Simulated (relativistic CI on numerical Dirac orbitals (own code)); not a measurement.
Radial Dirac CI calculation of Pa I.

Command:

```sh
python run_levels.py task.json out
```

Input:

```
atom Pa  Z=91  charge=0  electrons=91
nucleus A=231  rms_radius_fm=6.2695
hamiltonian dirac-coulomb  breit=on  qed=off  c_scale=1
orbitals kli  potential=per-configuration
slater_scale 1
correlation none
mixing on
grid step=0.0125 r_max=323.6
scf mixing=0.4 start=green max_iterations=150 tolerance=2e-08 node_fill=0.05
configurations
  [Rn] 5f2 6d 7s2
end
```

Output:

```
SCF 1: [Rn] 5f2 6d 7s2
 iter      energy (Ha)   residual   last orbital (Ha)
    1    -27257.207058   1.81e+00     -0.18492
    2    -27268.613418   7.83e-01     -0.19105
    3    -27270.962709   5.43e-01     -0.30780
    4    -27271.721582   2.03e-01     -0.30661
    5    -27271.825044   5.80e-02     -0.27849
    6    -27271.829891   4.37e-02     -0.27578
    7    -27271.829727   4.25e-02     -0.27789
    8    -27271.829239   3.71e-02     -0.28990
    9    -27271.829518   1.96e-02     -0.31632
   10    -27271.829508   1.95e-02     -0.31650
   11    -27271.829992   3.85e-03     -0.33569
   12    -27271.829997   2.93e-03     -0.33712
   13    -27271.829966   1.07e-04     -0.34170
   14    -27271.829966   5.47e-05     -0.34173
   15    -27271.829972   2.34e-06     -0.34172
   16    -27271.829973   1.17e-06     -0.34172
   17    -27271.829973   8.81e-07     -0.34172
   18    -27271.829973   1.17e-07     -0.34172
   19    -27271.829973   7.90e-08     -0.34172
   20    -27271.829973   2.21e-08     -0.34172
   21    -27271.829973   3.96e-09     -0.34172
orbital energies (Ha): 6s -1.8391  6p1/2 -1.2223  6p3/2 -0.9272  7s -0.3417  5f5/2 -0.2707  5f7/2 -0.2464  6d3/2 -0.2836  6d5/2 -0.2676
configuration averages (Ha): Dirac-Coulomb, Breit, QED
  5f2 6d                      -27271.829973   36.082073    0.000000
levels: no., configuration, term, J, E (cm-1), weight
   1 5f2 6d                 4K   11/2             0.0  0.74
   2 5f2 6d                 2H   9/2           3067.0  0.50
   3 5f2 6d                 4G   5/2           3197.5  0.77
   4 5f2 6d                 4K   13/2          3610.2  0.91
   5 5f2 6d                 2H   9/2           4006.3  0.45
   6 5f2 6d                 2H   11/2          4198.0  0.38
   7 5f2 6d                 4H   7/2           4639.2  0.79
   8 5f2 6d                 4G   7/2           5537.3  0.80
   9 5f2 6d                 4I   11/2          6345.5  0.89
  10 5f2 6d                 4H   9/2           7255.9  0.82
  11 5f2 6d                 4K   15/2          7310.2  0.99
  12 5f2 6d                 4G   9/2           8496.4  0.78
  13 5f2 6d                 2I   11/2          8738.6  0.40
  14 5f2 6d                 2F   5/2           8750.0  0.44
lowest total energy -27235.838414 Ha
end: converged
```

Against the reference input this run has: nuclear radius 6.2695 fm, QED terms off. The reference run ends at -27212.828064 Ha with Breit and QED terms. With a changed speed of light or nuclear radius the levels are not those of the real ion, and the QED model is not rescaled.

With so few configurations and no correlation, terms lie too far apart (by 10 to 50 % or more near neutrality), their order can be wrong, and levels of other configurations are missing. Terms and fine structure of an open d or f shell near neutrality can be off by tens of per cent either way.

Run time about 0.28 s of CPU on one thread of Neoverse-V1 (shared host).
